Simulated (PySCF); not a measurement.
Electrostatic solvation of a mixed set.

All values: B3LYP/def2-SVPD (PySCF, non-relativistic), each on one gas-phase PBE0-D3(BJ)/def2-SVP geometry that isn't relaxed in the solvent. The solvent is an IEF-PCM continuum (Bondi radii, 1.10 Å for H, scaled by 1.2). Only the electrostatic response of the medium enters.

Problem. Order them by E(solvent) − E(gas) in acetonitrile (ε = 35.69), most negative first (kcal/mol).
A. `[N:1]#[C:2][Si@@H:3]1[CH2:4][C@H:5]([F:6])[O:7][CH2:8][C@@H:9]1[F:10]` with C2–Si3–C4–C5 -75°, Si3–C4–C5–F6 72°, C4–C5–O7–C8 69°, C5–O7–C8–C9 -74°
B. `[N:1]#[C:2][Si@@H:3]1[CH2:4][C@@H:5]([F:6])[O:7][CH2:8][C@@H:9]1[F:10]` with C2–Si3–C4–C5 -161°, Si3–C4–C5–F6 -63°, C4–C5–O7–C8 -70°, C5–O7–C8–C9 65°
C. `[N:1]#[C:2][C@:3]1([CH:4]([F:5])[F:6])[CH2:7][O:8][SiH2:9][CH2:10]1` with C2–C3–C4–F5 -65°, C2–C3–C7–O8 -78°, C3–C7–O8–Si9 -27°, C7–O8–Si9–C10 5°, O8–Si9–C10–C3 18°
D. `[N:1]#[C:2][Si@@H:3]1[CH2:4][C@@H:5]([F:6])[O:7][CH2:8][C@H:9]1[F:10]` with C2–Si3–C4–C5 -159°, Si3–C4–C5–F6 -68°, C4–C5–O7–C8 -70°, C5–O7–C8–C9 72°

Solution. A (-9.8), B (-9.6), D (-8.9), C (-8.3).

```
                         SMILES  charge  ΔE (kcal/mol)  polarisation term (kcal/mol)  HOMO shift (eV)  dipole gas (D)  dipole solvent (D)  atoms  lowest singlet, gas (eV)  lowest singlet, solvent (eV)
 N#C[Si@@H]1C[C@H](F)OC[C@@H]1F       0           -9.8                         -12.0            +0.31            5.19                6.96     17                      6.36                          6.11
N#C[Si@@H]1C[C@@H](F)OC[C@@H]1F       0           -9.6                         -11.4            +0.32            3.47                4.51     17                      6.44                          6.21
 N#C[Si@@H]1C[C@@H](F)OC[C@H]1F       0           -8.9                         -10.5            +0.34            3.25                4.15     17                      6.36                          6.15
      N#C[C@]1(C(F)F)CO[SiH2]C1       0           -8.3                         -10.0            +0.23            3.56                4.79     17                      6.73                          6.78
```

The polarisation term is half the interaction of the solute with the induced surface charges. Singlets are vertical TDDFT energies (frozen core, non-equilibrium response), the lowest in each medium.

Timing: 8 timed runs behind this (TDDFT B3LYP/def2-SVPD; inputs of 17 atoms) took 40 s to 14 min of wall time each (median 3.2 min), on one thread of various Arm Neoverse and Intel Xeon processors. The hosts were shared with other jobs.
